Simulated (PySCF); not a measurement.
How methods differ on the excitation energy of Po

Po [Xe] 4f14 5d10 6s2 6p4 (3P) → Po [Xe] 4f14 5d10 6s1 6p4 7s1 (5P), as a difference of total energies. Calculation: PySCF 2.14, in aug-cc-pVQZ-PP with one added diffuse shell each of s, p, d, f, g type with ECP60MDF (8s8p6d4f3g, 117 functions); scalar relativity through the core potential. Correlated levels: valence: 5s2 5p6 5d10 frozen. The calculations carry no spin-orbit coupling.

```
           method  excitation energy (cm⁻¹)
              UHF                    124020
              LDA                    135340
              PBE                    132450
             PBE0                    132470
           r2SCAN                    132960
           B2PLYP                    128430
          wB97M-V                    132650
        CAM-B3LYP                    135020
    MP2 (valence)                    124010
SCS-MP2 (valence)                    124820
```

Spin-orbit coupling is strong in these open shells (close to jj coupling). The scalar numbers leave it out and a first-order estimate fails, so it can dominate the gap to the real levels.

The upper state lies above the first ionisation limit, where it may autoionise and the basis confines it. A Rydberg-like electron needs more diffuse functions than a valence basis has.

The promoted electron is Rydberg-like, and one or two diffuse shells describe it only roughly, which tends to raise the upper state.
